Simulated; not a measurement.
Computed with an electronic-structure code on PBE0-D4/def2-TZVP structures; ΔE is electronic, products minus reactants. CCSD(T)/CBS adds triple-zeta CCSD(T) − MP2 to the extrapolated MP2 energy (def2 sets, frozen cores). Functionals use def2-TZVPP. B3LYP here is the variant with VWN-RPA as its local correlation; programs differ in this. One conformer a species, not always the lowest.

Reaction (redistribution): `CBO[SiH](O)F` + `B1CBO1` → `BO[SiH](O)F` + `CC1BOB1`

Question: Is it downhill or uphill in electronic energy at CCSD(T)/CBS, and by how much? (Estimate.)

Answer: Computed: Uphill: ΔE = +0.68 eV.

Question: What do these levels give: ωB97M-V, B2PLYP, r2SCAN, B3LYP, HF/def2-TZVPP, MP2/def2-TZVPP? (An estimate is asked.)

Answer: The calculation gave: ωB97M-V 0.71, B2PLYP 0.69, r2SCAN 0.73, B3LYP 0.70, HF/def2-TZVPP 0.67, MP2/def2-TZVPP 0.67 eV.

Largest T1 diagnostic among the species: 0.014.

Wall-clock times of runs on species here: CCSD(T)/def2-TZVPP single point (4 runs), 15 s to 4.6 min each. They ran on 2 to 4 threads of various AMD EPYC, Arm Neoverse and Intel Xeon processors. Shared hosts; development build.
